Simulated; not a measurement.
All-electron atom: Ar3+ in [Ne] 3s2 3p2 4p1 (not the ground configuration).

Calculated with a radial shooting solver on a logarithmic mesh with Libxc functionals: non-relativistic Kohn-Sham, PBE, spin-polarised, spherical densities, point nucleus; open shells are filled with parallel spins first.

Energy parts (Ry):
| part | energy |
|---|---|
| total | -1045.93315 |
| kinetic | 1044.95236 |
| electron-nucleus | -2430.67073 |
| Hartree | 397.80112 |
| exchange-correlation | -58.01590 |

Orbitals (lengths in bohr, moments of r in powers of bohr):
[
 {"orbital": "1s up", "occ.": "1", "eigenvalue (Ry)": "-232.8044", "<r^2>": "0.009983", "<r>": "0.08620"},
 {"orbital": "1s down", "occ.": "1", "eigenvalue (Ry)": "-232.7602", "<r^2>": "0.009980", "<r>": "0.08619"},
 {"orbital": "2s up", "occ.": "1", "eigenvalue (Ry)": "-25.94605", "<r^2>": "0.2045", "<r>": "0.4153"},
 {"orbital": "2s down", "occ.": "1", "eigenvalue (Ry)": "-25.90413", "<r^2>": "0.2041", "<r>": "0.4150"},
 {"orbital": "2p up", "occ.": "3", "eigenvalue (Ry)": "-21.20247", "<r^2>": "0.1754", "<r>": "0.3759"},
 {"orbital": "2p down", "occ.": "3", "eigenvalue (Ry)": "-21.14384", "<r^2>": "0.1751", "<r>": "0.3757"},
 {"orbital": "3s up", "occ.": "1", "eigenvalue (Ry)": "-5.42505", "<r^2>": "1.819", "<r>": "1.262"},
 {"orbital": "3s down", "occ.": "1", "eigenvalue (Ry)": "-5.14286", "<r^2>": "1.842", "<r>": "1.268"},
 {"orbital": "3p up", "occ.": "2", "eigenvalue (Ry)": "-4.26503", "<r^2>": "2.089", "<r>": "1.344"},
 {"orbital": "3p down", "occ.": "0", "eigenvalue (Ry)": "-3.99223", "<r^2>": "2.137", "<r>": "1.357"},
 {"orbital": "4p up", "occ.": "1", "eigenvalue (Ry)": "-1.55517", "<r^2>": "12.19", "<r>": "3.294"}
]

The highest occupied level is 4p up at -21.159 eV. The configuration is held as typed, so some empty levels lie below it. Virial ratio -V/T = 2.00094.

Cost: the run behind this took 0.14 s of wall time on one thread (processor not recorded).
